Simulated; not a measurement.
Reactions of C2H9AlBN (`CB[NH][AlH][CH3]`).

Gas-phase electronic energies from the program, PBE0-D4/def2-TZVP geometries. CCSD(T)/CBS adds triple-zeta CCSD(T) − MP2 to the extrapolated MP2 energy (def2 sets, frozen cores). This one scheme is used for every species, atoms too. Functionals use def2-TZVPP. Open shells (•) are unrestricted, without spin–orbit coupling. Spin–orbit coupling would lower the free atoms: a little for Al, B, C. Elements past krypton have def2 core potentials. For Te outer-core shells are correlated without core-valence functions, so the limit isn't a true one: a few kJ/mol of doubt a bond, and 10 to 20 or more in all where bonds break to atoms. One conformer a species, not always the lowest. Close contacts that the SMILES don't draw, and that count in the energies: Te···Al 2.86 Å in `[CH3][AlH][CH2][TeH]`; H···Al 1.98 Å in `[CH3][AlH][SiH2]S[SiH3]`; S···Al 2.56 Å in `[CH3][AlH][O]CS`; Al···N 2.27 Å in `BNC[CH2][AlH2]`.

| reaction | CCSD(T)/CBS(def2) (kcal/mol) |
| --- | --- |
| `CB[NH][AlH][CH3]` + `CC[TeH]` → `[CH3][AlH][CH2][TeH]` + `CBNC` | ? |
| `CB[NH][AlH][CH3]` + `C[SiH2]S[SiH3]` → `[CH3][AlH][SiH2]S[SiH3]` + `CBNC` | 32.9 |
| `CB[NH][AlH][CH3]` + `C#CO` → `C#C[O][AlH][CH3]` + `CBN` | -19.6 |
| `CB[NH][AlH][CH3]` + `C[SiH](F)[SiH2]Cl` → `CB[SiH](C)F` + `[CH3][AlH][NH][SiH2]Cl` | 15.8 |
| `CB[NH][AlH][CH3]` + `FCOCS` → `[CH3][AlH][O]CS` + `CBNCF` | -19.8 |
| `CB[NH][AlH][CH3]` + `C[B](F)[AlH2]` → `CBB(C)F` + `[CH3][AlH][NH][AlH2]` | ? |
| `CB[NH][AlH][CH3]` → Al• + B• + 2 C• + 9 H• + N• | ? |
| `CB[NH][AlH][CH3]` + H₂O → `[CH3][AlH][OH]` + `CBN` | -14.4 |
| `CB[NH][AlH][CH3]` → `BNC[CH2][AlH2]` | 44.3 |
| `CB[NH][AlH][CH3]` + `CO[CH2][AlH2]` → `CBCOC` + `[CH3][AlH][NH][AlH2]` | -1.7 |

Problem. Fill in the missing values. (An estimate is asked.)

Solution. Computed: `CB[NH][AlH][CH3]` + `CC[TeH]` → `[CH3][AlH][CH2][TeH]` + `CBNC`: +19.3 kcal/mol; `CB[NH][AlH][CH3]` + `C[B](F)[AlH2]` → `CBB(C)F` + `[CH3][AlH][NH][AlH2]`: +1.0 kcal/mol; `CB[NH][AlH][CH3]` → Al• + B• + 2 C• + 9 H• + N•: +1230.9 kcal/mol.

Largest T1 diagnostic: 0.018, for Al•.

Wall times of runs on species here (3 to 14 atoms): PBE0-D4/def2-TZVPP single point (23 runs), 0.2 to 7.5 s each; PBE0-D4/def2-TZVP relaxation (23 runs), 0.8 s to 5.7 min each; PBE0-D4/def2-TZVP vibrational analysis (16 runs), 0.8 s to 3.8 min each; CCSD(T)/def2-TZVPP single point (23 runs), 0.3 s to 14 min each. They ran on 2 to 4 threads of various AMD EPYC, Arm Neoverse and Intel Xeon processors (where recorded). Some hosts were shared, and the program was a development build.
